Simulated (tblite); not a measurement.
C₄H₁₁O₃Si (doublet state).
Atom-mapped SMILES: `[CH3:1][CH2:2][O:3][C@@H:4]([O:5])[CH2:6][O:7][SiH3:8]` (hydrogens: H9, H10, H11 on C1; H12, H13 on C2; H14 on C4; H15, H16 on C6; H17, H18, H19 on Si8)

Structure optimised with GFN2-xTB, isolated species. This method treats the open shell by occupation alone, without spin polarisation.

Question: What internal coordinates does the optimisation give?

Answer: 
```tsv
bond	length (Å)
C1–C2	1.519
C2–O3	1.416
O3–C4	1.399
C4–O5	1.264
C4–C6	1.651
C6–O7	1.347
O7–Si8	1.632
C1–H9, C1–H10, C1–H11	1.087
C2–H12	1.097
C2–H13	1.100
C4–H14	1.119
C6–H15	1.093
C6–H16	1.093
Si8–H17, Si8–H18	1.457
Si8–H19	1.467
```

Bonds in one row agree within 0.01 Å and their mean is given. A selection of angles:
```tsv
angle	degrees
C1–C2–O3	109.1
C2–O3–C4	116.3
O3–C4–O5	119.9
O3–C4–C6	105.8
O5–C4–C6	108.5
C4–C6–O7	112.7
C6–O7–Si8	132.3
```

Torsions: C1–C2–O3–C4 154° (antiperiplanar); C2–O3–C4–O5 -17° (synperiplanar); O3–C4–C6–O7 48° (synclinal); C4–C6–O7–Si8 51° (synclinal).

Si8 (silicon bonded to O and 3 H) is distorted tetrahedral (angles from 97.8° to 114.6°). The C–O distances run from 1.264 Å (C4–O5, drawn single) to 1.416 Å (C2–O3, drawn single), a spread of 0.152 Å. Of the pairs four or more bonds apart, O5···H12 is among the closest relative to their van der Waals radii: 2.24 Å, 82 % of the sum of Bondi's values. The C–C distances run from 1.519 Å (C1–C2, drawn single) to 1.651 Å (C4–C6, drawn single), a spread of 0.132 Å. O7 (oxygen bonded to C and Si) is bent (angle 132.3°).

Point group: C1 (no symmetry element, even within 0.4 Å). Its lowest GFN2-xTB frequency is 16i cm⁻¹, too small to tell a flat minimum from a shallow saddle.

On one thread, Arm Neoverse V2 (aarch64), no GPU, on a shared host, this took 1.5 s wall. That covers the optimisation of the geometry.

One conformer stands for the species.

The numbers are calculated, not measured.
